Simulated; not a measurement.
Stepwise reaction of `C[SiH2][SiH2]O` with water, as a gas-phase model of exchange steps in deposition or etching. ΔE in kJ/mol.

Computed with an electronic-structure code on PBE0-D4/def2-TZVP structures; ΔE is electronic, products minus reactants. CCSD(T)/CBS adds triple-zeta CCSD(T) − MP2 to the extrapolated MP2 energy (def2 sets, frozen cores). This one scheme is used for every species. Functionals use def2-TZVPP. B3LYP here is the variant with VWN-RPA as its local correlation; programs differ in this. Each species was taken in one conformer, which may not be the lowest.

```
step                                                  reaction  PBE-D4  B3LYP-D4  ωB97M-V  CCSD(T)/CBS
   1          `C[SiH2][SiH2]O` + H₂O → `C[SiH](O)[SiH2]O` + H₂   -63.7     -70.9    -71.0        -67.2
   3  `C[SiH](O)[SiH](O)O` + H₂O → `C[SiH](O)[Si](O)(O)O` + H₂   -98.5    -104.3   -104.6       -100.7
```

Q: Give the row of step 2, `C[SiH](O)[SiH2]O` + H₂O → `C[SiH](O)[SiH](O)O` + H₂. (Estimate.)

A: the program gave:
```tsv
step	reaction	PBE-D4	B3LYP-D4	ωB97M-V	CCSD(T)/CBS
2	`C[SiH](O)[SiH2]O` + H₂O → `C[SiH](O)[SiH](O)O` + H₂	-83.3	-89.4	-89.6	-86.4
```

Q: By hand: ΔE of the 3 steps together at CCSD(T)/CBS.

A: (-67.2) + (-86.4) + (-100.7) = -254.3 kJ/mol, or -84.8 kJ/mol a step.

In ΔE each step is lower than the one before. All are downhill at CCSD(T)/CBS. PBE-D4 differs from CCSD(T)/CBS by 2.2 to 3.5 kJ/mol a step. Isolated molecules leave out the surface, adducts and barriers. Largest T1 diagnostic: 0.012.

Wall times of runs on species here (2 to 15 atoms): B97M-V/def2-TZVPP single point (3 runs), 0.15 to 8.5 s each on 2 to 4 threads; PBE0-D4/def2-TZVP relaxation (6 runs), 0.15 to 76 s each on 2 to 4 threads, plus one NVIDIA H100 GPU for 2 of the runs. They ran on various AMD EPYC and Arm Neoverse processors (where recorded). Some hosts and some GPUs were shared, so the times are rough. The program was a development build.
